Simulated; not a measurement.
Born–Oppenheimer molecular dynamics of FGeH4 (6 atoms, charge 0, multiplicity 2). It starts at the highest image of a converged band, a first-order saddle point between two minima.

The calculation used UKS r2SCAN-D4/def2-SVPD.

- ensemble: NVE (velocity Verlet)
- time step: 0.5 fs
- steps asked: 200
- starting velocities drawn for: 300 K
- seed: 5718

Frames 2.5 fs apart, positions in Å.

Velocities at 30 fs (Å/ps):

```
Ge -0.45 -0.53 1.88
H 40.64 3.63 -25.99
H 4.61 7.81 -3.96
H 3.26 7.16 11.76
H 1.07 -4.59 -22.67
F -0.91 1.28 -5.00
```

```xyz
6
Properties=species:S:1:pos:R:3 time_fs=30 energy_less_start_eV=-0.053 T=402
Ge -0.040 -0.004 0.232
H 1.270 -0.035 1.541
H 1.311 0.142 -0.461
H -0.689 1.319 -0.170
H -0.792 -1.254 -0.194
F -0.533 0.006 2.083
6
Properties=species:S:1:pos:R:3 time_fs=32.5 energy_less_start_eV=-0.090 T=475
Ge -0.042 -0.005 0.237
H 1.373 -0.028 1.474
H 1.339 0.153 -0.476
H -0.687 1.335 -0.139
H -0.784 -1.266 -0.250
F -0.535 0.009 2.068
6
Properties=species:S:1:pos:R:3 time_fs=35 energy_less_start_eV=-0.113 T=518
Ge -0.044 -0.006 0.243
H 1.476 -0.026 1.401
H 1.382 0.148 -0.489
H -0.692 1.345 -0.108
H -0.760 -1.268 -0.297
F -0.536 0.012 2.051
6
Properties=species:S:1:pos:R:3 time_fs=37.5 energy_less_start_eV=-0.129 T=549
Ge -0.046 -0.006 0.250
H 1.573 -0.029 1.321
H 1.409 0.128 -0.489
H -0.699 1.344 -0.081
H -0.718 -1.257 -0.332
F -0.536 0.014 2.030
6
Properties=species:S:1:pos:R:3 time_fs=40 energy_less_start_eV=-0.139 T=569
Ge -0.048 -0.006 0.257
H 1.660 -0.037 1.235
H 1.407 0.096 -0.470
H -0.705 1.335 -0.065
H -0.669 -1.244 -0.355
F -0.534 0.015 2.006
6
Properties=species:S:1:pos:R:3 time_fs=42.5 energy_less_start_eV=-0.128 T=547
Ge -0.050 -0.005 0.265
H 1.733 -0.050 1.150
H 1.381 0.060 -0.437
H -0.711 1.325 -0.063
H -0.624 -1.247 -0.371
F -0.532 0.015 1.981
6
Properties=species:S:1:pos:R:3 time_fs=45 energy_less_start_eV=-0.083 T=461
Ge -0.052 -0.004 0.272
H 1.797 -0.067 1.079
H 1.348 0.029 -0.401
H -0.716 1.322 -0.080
H -0.594 -1.271 -0.379
F -0.528 0.014 1.956
6
Properties=species:S:1:pos:R:3 time_fs=47.5 energy_less_start_eV=-0.026 T=350
Ge -0.054 -0.002 0.279
H 1.858 -0.089 1.032
H 1.336 0.007 -0.373
H -0.722 1.322 -0.113
H -0.577 -1.304 -0.372
F -0.524 0.011 1.932
6
Properties=species:S:1:pos:R:3 time_fs=50 energy_less_start_eV=0.002 T=297
Ge -0.056 0.000 0.284
H 1.922 -0.115 1.016
H 1.354 -0.001 -0.357
H -0.726 1.319 -0.158
H -0.572 -1.329 -0.343
F -0.520 0.008 1.913
6
Properties=species:S:1:pos:R:3 time_fs=52.5 energy_less_start_eV=-0.008 T=315
Ge -0.059 0.001 0.287
H 1.994 -0.145 1.030
H 1.390 0.005 -0.339
H -0.726 1.304 -0.208
H -0.575 -1.336 -0.293
F -0.515 0.004 1.901
6
Properties=species:S:1:pos:R:3 time_fs=55 energy_less_start_eV=-0.057 T=410
Ge -0.061 0.003 0.287
H 2.079 -0.180 1.074
H 1.417 0.024 -0.303
H -0.723 1.279 -0.258
H -0.588 -1.333 -0.229
F -0.511 0.000 1.896
6
Properties=species:S:1:pos:R:3 time_fs=57.5 energy_less_start_eV=-0.161 T=613
Ge -0.063 0.005 0.284
H 2.177 -0.219 1.140
H 1.424 0.052 -0.235
H -0.724 1.251 -0.307
H -0.611 -1.334 -0.168
F -0.507 -0.004 1.901
```

Of the whole run (100 fs, mean temperature of the second half 894 K): The conserved energy stayed within 0.07 meV per atom of its start (net change -0.0058 meV per atom), so the integration is sound. The kinetic energy rose, since the run started high on the potential surface and went downhill. It ends in pieces (FGeH3 + H), so much of that is their flight and rotation, not heat. A run of 0.1 ps of so small a system gives no equilibrium averages.

Time of the run: 6.7 min on 4 threads of Arm Neoverse V1, with other jobs on the host, peak memory 0.23 GiB.
